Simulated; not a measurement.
Coupled-cluster diagnostics for SiHMe2Cl (C₂H₇ClSi).

Geometry of the singlet (r2SCAN-D4/def2-SVP):

```xyz
11

Si   -0.6707   -0.0420   -0.1489
H    -1.8326    0.8666    0.0782
C     0.0698   -0.5845    1.4773
H    -0.6739   -1.1097    2.0966
H     0.4349    0.2877    2.0450
H     0.9187   -1.2667    1.3104
C     0.5927    0.7681   -1.2602
H     0.1486    1.0508   -2.2272
H     1.4333    0.0837   -1.4569
H     0.9941    1.6800   -0.7871
Cl   -1.4150   -1.7341   -1.1272
```

Correlated methods freeze 12 core orbitals.

Estimate the CCSD(T) correlation energy, the shares of MP2 and (T), T1 and the reference's ⟨S²⟩ for: charge 0, singlet, own geometry in def2-TZVPP; and the rough time on 4 threads of Arm Neoverse V2 on a shared host.


```
                          state       basis  correlation (eV)  MP2 share (%)  (T) share (%)     T1  ⟨S²⟩ (pure)  wall time
charge 0, singlet, own geometry  def2-TZVPP           -20.611           88.8            3.7  0.009  0.00 (0.00)    3.5 min
```
Customary marks for T1 are 0.02 (closed shells), 0.045 (open shells) and about 0.05 (3d metals). T1 stays under 0.02 throughout.
